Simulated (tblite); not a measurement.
Parent: `[O:1]=[CH:2][C:3]([SiH3:4])([SiH3:5])[SiH3:6]`, C2H10OSi3.

Structures optimised with GFN2-xTB, isolated species. One conformer each, not checked by frequencies here.

```csv
coordinate of the parent,value
O1=C2,1.213 Å
C2–C3,1.454 Å
C3–Si4,1.909 Å
C3–Si5,1.922 Å
C3–Si6,1.909 Å
O1–C2–C3,122.1°
C2–C3–Si4,108.2°
C2–C3–Si5,102.1°
C2–C3–Si6,108.5°
Si4–C3–Si5,113.6°
Si4–C3–Si6,110.6°
Si5–C3–Si6,113.3°
```

Question: How does the shared frame change in `[O:1]=[CH:2][C:3]([SiH3:4])([SiH3:5])[SiH2:6][NH:7][SiH3:8]` with O1–C2–C3–Si4 126°, C2–C3–Si6–N7 178°, C3–Si6–N7–Si8 178°, C2H13NOSi4? Atoms pair as O1 = O1, C2 = C2, C3 = C3, Si4 = Si4, Si5 = Si5, Si6 = Si6 (parent first).

Answer: 
```csv
parent,relative,value in the relative,change
O1=C2,O1=C2,1.213 Å,0.000
C2–C3,C2–C3,1.450 Å,-0.004
C3–Si4,C3–Si4,1.905 Å,-0.004
C3–Si5,C3–Si5,1.917 Å,-0.005
C3–Si6,C3–Si6,1.909 Å,0.000
O1–C2–C3,O1–C2–C3,122.2°,+0.1
C2–C3–Si4,C2–C3–Si4,109.8°,+1.6
C2–C3–Si5,C2–C3–Si5,102.0°,-0.1
C2–C3–Si6,C2–C3–Si6,105.4°,-3.1
Si4–C3–Si5,Si4–C3–Si5,114.9°,+1.3
Si4–C3–Si6,Si4–C3–Si6,111.3°,+0.7
Si5–C3–Si6,Si5–C3–Si6,112.6°,-0.7
```

Of the parent's bonds, C2–C3, C3–Si4 and C3–Si5 change most and about equally (-0.005 to -0.004 Å). Bonds of the relative outside the shared frame: Si6–N7 1.722, N7–Si8 1.733 Å.

Question: How does the shared frame change in `[CH3:1][O:2][SiH2:3][C:4]([SiH3:5])([SiH3:6])[CH:7]=[O:8]` with C1–O2–Si3–C4 -179°, O2–Si3–C4–Si5 64°, Si3–C4–C7–O8 0°, C3H12O2Si3? Atoms pair as O1 = O8, C2 = C7, C3 = C4, Si4 = Si5, Si5 = Si3, Si6 = Si6 (parent first).

Answer: 
```json
{"parent": "O1=C2", "relative": "O8=C7", "value in the relative": "1.213 Å", "change": "0.000"}
{"parent": "C2–C3", "relative": "C7–C4", "value in the relative": "1.450 Å", "change": "-0.004"}
{"parent": "C3–Si4", "relative": "C4–Si5", "value in the relative": "1.910 Å", "change": "+0.001"}
{"parent": "C3–Si5", "relative": "C4–Si3", "value in the relative": "1.906 Å", "change": "-0.016"}
{"parent": "C3–Si6", "relative": "C4–Si6", "value in the relative": "1.910 Å", "change": "+0.001"}
{"parent": "O1–C2–C3", "relative": "O8–C7–C4", "value in the relative": "122.5°", "change": "+0.4"}
{"parent": "C2–C3–Si4", "relative": "C7–C4–Si5", "value in the relative": "108.8°", "change": "+0.6"}
{"parent": "C2–C3–Si5", "relative": "C7–C4–Si3", "value in the relative": "101.8°", "change": "-0.3"}
{"parent": "C2–C3–Si6", "relative": "C7–C4–Si6", "value in the relative": "108.9°", "change": "+0.4"}
{"parent": "Si4–C3–Si5", "relative": "Si5–C4–Si3", "value in the relative": "113.4°", "change": "-0.2"}
{"parent": "Si4–C3–Si6", "relative": "Si5–C4–Si6", "value in the relative": "110.4°", "change": "-0.2"}
{"parent": "Si5–C3–Si6", "relative": "Si3–C4–Si6", "value in the relative": "113.2°", "change": "-0.1"}
```

Of the parent's bonds, C3–Si5 changes most (-0.016 Å). Bonds of the relative outside the shared frame: C1–O2 1.392, O2–Si3 1.630 Å.

Question: How does the shared frame change in `[CH3:1][S:2][SiH2:3][C:4]([SiH3:5])([SiH3:6])[CH:7]=[O:8]` with C1–S2–Si3–C4 179°, S2–Si3–C4–Si5 70°, Si3–C4–C7–O8 -119°, C3H12OSSi3? Atoms pair as O1 = O8, C2 = C7, C3 = C4, Si4 = Si3, Si5 = Si5, Si6 = Si6 (parent first).

Answer: 
```csv
parent,relative,value in the relative,change
O1=C2,O8=C7,1.211 Å,-0.002
C2–C3,C7–C4,1.455 Å,+0.001
C3–Si4,C4–Si3,1.891 Å,-0.018
C3–Si5,C4–Si5,1.925 Å,+0.003
C3–Si6,C4–Si6,1.915 Å,+0.006
O1–C2–C3,O8–C7–C4,122.4°,+0.3
C2–C3–Si4,C7–C4–Si3,105.6°,-2.6
C2–C3–Si5,C7–C4–Si5,102.8°,+0.7
C2–C3–Si6,C7–C4–Si6,108.8°,+0.3
Si4–C3–Si5,Si3–C4–Si5,113.9°,+0.3
Si4–C3–Si6,Si3–C4–Si6,111.7°,+1.1
Si5–C3–Si6,Si5–C4–Si6,113.3°,0.0
```

Of the parent's bonds, C3–Si4 changes most (-0.018 Å). Bonds of the relative outside the shared frame: C1–S2 1.819, S2–Si3 2.136 Å.

The numbers are calculated, not measured.

Timing: 4 timed runs behind this (GFN2-xTB geometry optimisation; inputs of 16 to 21 atoms) needed 1.1 to 7.3 s of wall time each, on one thread of various Arm Neoverse and Intel Xeon processors. The hosts were shared, so the times are rough.
